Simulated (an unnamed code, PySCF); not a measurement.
Input for the unnamed code:
Unnamed-code input:
```yaml
crystal:
  periodic: [false, false, false]
  atoms:
    - {symbol: C, position_ang: [-0.74134480, 2.70764954, -0.13138883]}
    - {symbol: O, position_ang: [0.08288275, 1.55676876, 0.03888895]}
    - {symbol: Si, position_ang: [-0.00018666, -0.00012972, -0.00036092]}
    - {symbol: O, position_ang: [1.27315413, -0.85519734, 0.28185957]}
    - {symbol: C, position_ang: [2.65468481, -0.70194695, 0.59916505]}
    - {symbol: O, position_ang: [-1.35521901, -0.70150624, -0.32290310]}
    - {symbol: C, position_ang: [-1.91367944, -2.00557167, -0.46569038]}
    - {symbol: H, position_ang: [-1.76008710, 2.43681533, -0.39725625]}
    - {symbol: H, position_ang: [-0.73429349, 3.26119541, 0.80686588]}
    - {symbol: H, position_ang: [-0.29799489, 3.31539997, -0.91936458]}
    - {symbol: H, position_ang: [2.92959563, 0.34476500, 0.70301109]}
    - {symbol: H, position_ang: [2.83785412, -1.23143511, 1.53348060]}
    - {symbol: H, position_ang: [3.23107694, -1.16218244, -0.20258873]}
    - {symbol: H, position_ang: [-2.69702564, -2.11386226, 0.28364450]}
    - {symbol: H, position_ang: [-2.34819599, -2.06926013, -1.46268203]}
    - {symbol: H, position_ang: [-1.16282244, -2.78092662, -0.33533620]}
basis:
  gaussian:
    orbitals: STO-3G
hamiltonian:
  xc: cam_b3lyp
total_charge: 1
accuracy: high
```

**Question.** Give the equivalent PySCF input.

**Answer.** This is not unique; one that fits is 
```python
from pyscf import gto, scf, dft

mol = gto.M(
    atom='''
C    -0.74134480    2.70764954   -0.13138883
O     0.08288275    1.55676876    0.03888895
Si   -0.00018666   -0.00012972   -0.00036092
O     1.27315413   -0.85519734    0.28185957
C     2.65468481   -0.70194695    0.59916505
O    -1.35521901   -0.70150624   -0.32290310
C    -1.91367944   -2.00557167   -0.46569038
H    -1.76008710    2.43681533   -0.39725625
H    -0.73429349    3.26119541    0.80686588
H    -0.29799489    3.31539997   -0.91936458
H     2.92959563    0.34476500    0.70301109
H     2.83785412   -1.23143511    1.53348060
H     3.23107694   -1.16218244   -0.20258873
H    -2.69702564   -2.11386226    0.28364450
H    -2.34819599   -2.06926013   -1.46268203
H    -1.16282244   -2.78092662   -0.33533620
''',
    basis='sto-3g',
    charge=1,
    verbose=4,
)

mf = dft.RKS(mol)
mf.xc = 'camb3lyp'
mf.grids.atom_grid = (99, 590)
mf.grids.prune = None
mf.kernel()
```

Both were run: the unnamed code gave -626.624669 Eh and PySCF -626.624668 Eh, 0.001 mEh apart.
